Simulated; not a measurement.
The numbers below are computed, except where a source is named.
Neutral carbon, configuration [He] 2s2 2p2.

Level of theory: non-relativistic Kohn-Sham, PBE, spin-polarised, spherical densities, point nucleus; open shells are filled with parallel spins first (a radial shooting solver on a logarithmic mesh with Libxc functionals).

Energy parts (Ry):
| part | energy |
|---|---|
| total | -75.58738 |
| kinetic | 75.33850 |
| electron-nucleus | -176.21587 |
| Hartree | 35.56149 |
| exchange-correlation | -10.27150 |

Orbitals (lengths in bohr, moments of r in powers of bohr):
| orbital | occ. | eigenvalue (Ry) | <1/r> |
|---|---|---|---|
| 1s up | 1 | -20.06684 | 5.638 |
| 1s down | 1 | -20.00723 | 5.647 |
| 2s up | 1 | -1.07527 | 0.9291 |
| 2s down | 1 | -0.87250 | 0.9026 |
| 2p up | 2 | -0.44825 | 0.7838 |
| 2p down | 0 | -0.26543 | 0.7327 |

The highest occupied level is 2p up at -6.099 eV. Virial ratio -V/T = 2.00330. Summed over all electrons, <r^2> = 14.21 bohr^2, which gives a Langevin (diamagnetic) susceptibility term of -11.3 x 10^-6 cm^3/mol. The spin density at the nucleus is -0.0208 e/bohr^3 (1s -0.1993, 2s 0.1785), a Fermi contact field of -1.09 T. The density falls to 0.001 e/bohr^3 at r = 3.64 bohr. Spin moment in Bohr magnetons: 2. For comparison, the ionisation energy in NIST's Atomic Spectra Database is 11.260 eV (measured). In exact Kohn-Sham theory the highest level is minus the ionisation energy, but local and semilocal functionals leave it too shallow, through self-interaction and a potential that decays too fast; potentials with the right tail come closer. The electron density at the nucleus is 128.3 e/bohr^3.

The calculation behind this needed 0.12 s on one thread (processor not recorded).
